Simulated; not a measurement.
Reactions of CH₆BFOSi, SMILES `B[SiH2]C(O)F`.

Isolated molecules relaxed with PBE0-D4/def2-TZVP; ΔE leaves out vibrations. CBS: MP2 limit from def2 TZ/QZ plus the TZ coupled-cluster correction, frozen cores. This one scheme is used for every species, atoms too. Double bonds are as drawn, so ΔE can hold a change between cis and trans. Open shells (•) are unrestricted, without spin–orbit coupling. Spin–orbit coupling would lower the free atoms: a little for B, C, F, O, Si. One conformer a species, not always the lowest.

Q: Order these by ΔE at CCSD(T)/CBS, lowest first. (Estimate.)
A. `B[SiH2]C(O)F` → B• + C• + F• + 6 H• + O• + Si•
B. `B[SiH2]C(O)F` + `F[SiH](F)Cl` → `B[SiH2]Cl` + `OC(F)[SiH](F)F`
C. `B[SiH2]C(O)F` → `CBO[SiH2]F`
D. `B[SiH2]C(O)F` + `CBNC` → `BN(C)BC` + `OC(F)[SiH3]`
E. `B[SiH2]C(O)F` + `O[BH][AlH2]` → `B[SiH2][B](O)[AlH2]` + `OCF`
F. `B[SiH2]C(O)F` + `O=CO[SiH2]F` → `B[SiH2]O[SiH2]F` + `O=CC(O)F`
G. `B[SiH2]C(O)F` + `C/C=C(\N)O` → `N[SiH2]C(O)F` + `B/C(O)=C/C`
H. `B[SiH2]C(O)F` + `C=N` → `B[SiH2]N=C` + `OCF`

A: C (-582.3 kJ/mol), G (-155.7 kJ/mol), D (-122.8 kJ/mol), F (-106.7 kJ/mol), H (-60.1 kJ/mol), E (-9.3 kJ/mol), B (+12.3 kJ/mol), A (+3752.2 kJ/mol).

Largest T1 diagnostic: 0.020, for `B[SiH2][B](O)[AlH2]`.

Wall-clock times of runs on species here (5 to 14 atoms): PBE0-D4/def2-TZVP relaxation (19 runs), 6 to 96 s each; PBE0-D4/def2-TZVP vibrational analysis (11 runs), 11 s to 3.1 min each. They ran on 2 to 4 threads of various AMD EPYC and Arm Neoverse processors (where recorded). Some hosts were shared, and the program was a development build.
